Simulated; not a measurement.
The numbers below are computed, except where a source is named.
Question: Species: Db. Configuration: [Rn] 5f14 6d2 7s2 7f1 (not the ground configuration). Code: a radial shooting solver on a logarithmic mesh with Libxc functionals. Model: scalar-relativistic Kohn-Sham, PBE, spin-unpolarised, spherical densities, finite nucleus; Fermi nuclear charge, rms radius 5.96 fm (estimated from 0.836 A^(1/3) + 0.57 fm). Some entries of the table are withheld. Estimate them.

orbital,occ.,eigenvalue (eV),<1/r> (bohr^-1)
1s,2,-161636.2,159.7
2s,2,-31906.76,(1)
2p,6,(2),(3)
3s,2,-8391.997,(4)
3p,6,-6531.635,11.20
3d,10,-5241.061,10.19
4s,2,-2306.499,5.990
4p,6,-1702.522,5.039
4d,10,-1210.610,4.531
4f,14,-729.6050,4.187
5s,2,(5),2.803
5p,6,-361.6278,2.345
5d,10,-188.8463,1.982
6s,2,-91.3882,1.208
6p,6,-44.3730,0.9221
5f,14,-31.0892,1.466
7s,2,-12.1429,0.4320
6d,2,-9.4179,0.5592
7f,1,-0.3668,0.04572

Answer: 
(1) 2s <1/r> (bohr^-1): 37.73
(2) 2p eigenvalue (eV): -25010.43
(3) 2p <1/r> (bohr^-1): 28.72
(4) 3s <1/r> (bohr^-1): 13.66
(5) 5s eigenvalue (eV): -558.3097

Run time: the calculation behind this needed 0.29 s of wall time on one thread (processor not recorded).
